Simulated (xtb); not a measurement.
Intended: H7Ge3, charge +1, singlet, at a GFN2-xTB geometry (a state made from the parent by changing its charge), atoms displaced at random by about 0.06 Å a coordinate, GFN2-xTB run with xtb.

The xtb input:
```
$ xtb mol.xyz --gfn 2 --chrg 1 --uhf 0 --opt --cycles 2 --json

# file mol.xyz
10

Ge     2.09291448     0.37981948    -0.10016786
Ge    -0.02200998    -0.70948393    -0.39452128
Ge    -2.09111137     0.22297736     0.31928755
H      3.14979896     0.59568523     1.06325352
H      2.79292329     1.62364126    -1.05880059
H      0.29421201    -1.13822141    -1.79288711
H      0.63306405    -1.98453118     0.48867203
H     -3.14926397    -0.74691540     0.27429649
H     -2.18983769     1.43113060    -0.49117729
H     -1.79869161     0.64414417     1.85339594
```

The log (banner, timings and long lists left out):

```

 Mol. C6AA /au·bohr⁶  :       2578.940317
 Mol. C8AA /au·bohr⁸  :     180779.893116
 Mol. α(0) /au        :         91.257583

Wiberg/Mayer (AO) data.
largest (>0.10) Wiberg bond orders for each atom

 ---------------------------------------------------------------------------
     #   Z sym  total        # sym  WBO       # sym  WBO       # sym  WBO
 ---------------------------------------------------------------------------
     1  32 Ge   2.436 --     4 H    0.826     5 H    0.820     2 Ge   0.587
     2  32 Ge   3.198 --     6 H    0.782     7 H    0.782     3 Ge   0.624
                             1 Ge   0.587     5 H    0.120     4 H    0.114
     3  32 Ge   3.300 --    10 H    0.810     8 H    0.810     9 H    0.809
                             2 Ge   0.624
     4   1 H    0.995 --     1 Ge   0.826     2 Ge   0.114
     5   1 H    0.994 --     1 Ge   0.820     2 Ge   0.120
     6   1 H    0.997 --     2 Ge   0.782
     7   1 H    0.996 --     2 Ge   0.782
     8   1 H    0.977 --     3 Ge   0.810
     9   1 H    0.994 --     3 Ge   0.809
    10   1 H    0.994 --     3 Ge   0.810
 ---------------------------------------------------------------------------

Topologies differ in total number of bonds
Writing topology from bond orders to xtbtopo.mol

molecular dipole:
                 x           y           z       tot (Debye)
 q only:        0.247       0.173       0.013
   full:        0.467       0.140      -0.032       1.241
molecular quadrupole (traceless):
                xx          xy          yy          xz          yz          zz
 q only:       12.263       1.835      -5.262      -2.424       0.315      -7.001
  q+dip:       11.298       2.787      -5.288      -2.035      -0.514      -6.010
   full:       11.503       0.676      -4.585      -3.388       1.056      -6.918

optimized geometry written to: xtbopt.xyz

           -------------------------------------------------
          | TOTAL ENERGY               -8.896005113425 Eh   |
          | GRADIENT NORM               0.020071128051 Eh/α |
          | HOMO-LUMO GAP               2.938035735668 eV   |
           -------------------------------------------------
```

Question: Diagnose this run.

Answer: --cycles 2 stops the optimiser early. The run doesn't converge: `*** FAILED TO CONVERGE GEOMETRY OPTIMIZATION IN 2 ITERATIONS ***`. Mend: leave the default.
```diff
-$ xtb mol.xyz --gfn 2 --chrg 1 --uhf 0 --opt --cycles 2 --json
+$ xtb mol.xyz --gfn 2 --chrg 1 --uhf 0 --opt --json
```
The mended run converges to -8.89696 Eh.
